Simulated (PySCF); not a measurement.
C$_{4}$H$_{9}$S (SMILES CC(C)(C)[S]), doublet, geometry from GFN2-xTB.

PySCF was given this input:
```python
from pyscf import gto, scf, dft, solvent

mol = gto.M(
    atom='''
C    -0.717451    0.982661   -1.115322
C    -0.073075   -0.120364   -0.280190
C     1.214917   -0.614115   -0.933349
C    -1.047351   -1.274280   -0.059745
S     0.352444    0.580522    1.351370
H    -0.983219    0.594125   -2.097156
H    -1.618946    1.351968   -0.631290
H    -0.029936    1.815666   -1.244906
H     1.686112   -1.379103   -0.320050
H     0.993092   -1.038962   -1.911046
H     1.917832    0.206165   -1.061483
H    -1.320620   -1.714139   -1.017576
H    -1.951474   -0.922958    0.432699
H    -0.594184   -2.044529    0.560516
''',
    basis='6-31g',
    charge=0,
    spin=1,
    verbose=4,
)

mf = dft.UKS(mol)
mf.xc = 'pbe0'
mf = mf.PCM()
mf.with_solvent.method = 'COSMO'
mf.with_solvent.eps = 78.3553
mf.kernel()
```

Problem. What does this run give for the dipole moment, nuclear repulsion energy, <S^2>, total energy?

Solution. 
The dipole moment is 2.93 D and the nuclear repulsion energy is 234.2831 Eh. The <S^2> is 0.751 and the total energy comes out as -555.597636 Ha.

These values belong to the state on which the SCF converged, which isn't shown to be the lowest.
